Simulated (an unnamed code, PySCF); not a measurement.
Energy difference 2 R1 → P1 + P2, each structure at its B3LYP-D3(BJ)/def2-TZVP stationary point, reached from a drawn start (curvature not checked).
P1, Br4Cr (SMILES [Br][Cr]([Br])([Br])[Br]) (charge 0, multiplicity 3):
```xyz
5

Cr     0.0000    -0.0001    -0.0001
Br     1.3160     1.2970     1.3158
Br     1.3034    -1.3151    -1.3107
Br    -1.2981     1.3222    -1.3086
Br    -1.3213    -1.3040     1.3036
```
R1, Br3Cr (SMILES [Br][Cr]([Br])[Br]) (charge 0, multiplicity 4):
```xyz
4

Cr    -0.0007    -0.0006    -0.1627
Br     2.2796    -0.0095     0.0452
Br    -1.1310     1.9790     0.0524
Br    -1.1480    -1.9690     0.0652
```
P2, Br2Cr (SMILES [Br][Cr][Br]) (charge 0, multiplicity 5):
```tsv
atom	x (Å)	y (Å)	z (Å)
Cr	0.0017	0.0173	-0.4663
Br	2.2271	-0.0121	0.2411
Br	-2.2287	-0.0051	0.2252
```

| level | reaction energy (kcal/mol) |
|---|---|
| HF/def2-SVP | 8.58 |
| HF/def2-TZVPP | 18.37 |
| HF/def2-QZVPP | 19.36 |
| SVWN5/def2-TZVPP | 8.10 |
| PBE-D3(BJ)/def2-TZVPP | 7.99 |
| BLYP/def2-TZVPP | 9.58 |
| BLYP-D3(BJ)/def2-TZVPP | 7.50 |
| revPBE/def2-TZVPP | 9.69 |
| revPBE-D3(BJ)/def2-TZVPP | 7.83 |
| r2SCAN-D3(BJ)/def2-TZVPP | 5.94 |
| B97M-V/def2-TZVPP | 4.24 |
| B3LYP/def2-TZVPP | 11.35 |
| B3LYP-D3(BJ)/def2-TZVPP | 9.59 |
| BHLYP-D3(BJ)/def2-TZVPP | 11.61 |
| M06-2X/def2-TZVPP | 17.97 |
| B2PLYP/def2-TZVPP | 2.85 |
| B2PLYP-D4/def2-TZVPP | 2.22 |
| MP2/def2-TZVPP | 14.61 |
| SCS-MP2/def2-TZVPP | 23.58 |
| CCSD(T)/def2-TZVPP | 6.07 |

P less R. No zero-point or thermal terms; open shells are unrestricted; no spin–orbit coupling. The spin states of the d-block species are the ones drawn and need not be the lowest.

Correlated levels freeze the cores. In cc and def2 sets filled d and f shells under p-block atoms count as core.

Doubts at one or more of the structures used: a spin-contaminated determinant (HF/def2-SVP, HF/def2-TZVPP, HF/def2-QZVPP, B97M-V/def2-TZVPP, BHLYP-D3(BJ)/def2-TZVPP, B2PLYP/def2-TZVPP, B2PLYP-D4/def2-TZVPP, MP2/def2-TZVPP, SCS-MP2/def2-TZVPP, CCSD(T)/def2-TZVPP); T1 above 0.05 (CCSD(T)/def2-TZVPP); a doubt about the state reached (CCSD(T)/def2-TZVPP).

The values were computed with the unnamed code (Gaussian basis) for Hartree–Fock, density functionals and correlated methods; PySCF for M06-2X and the D3/D4 terms. No computed number here is a measurement.

The unnamed code is a quantum-chemistry and plane-wave program.
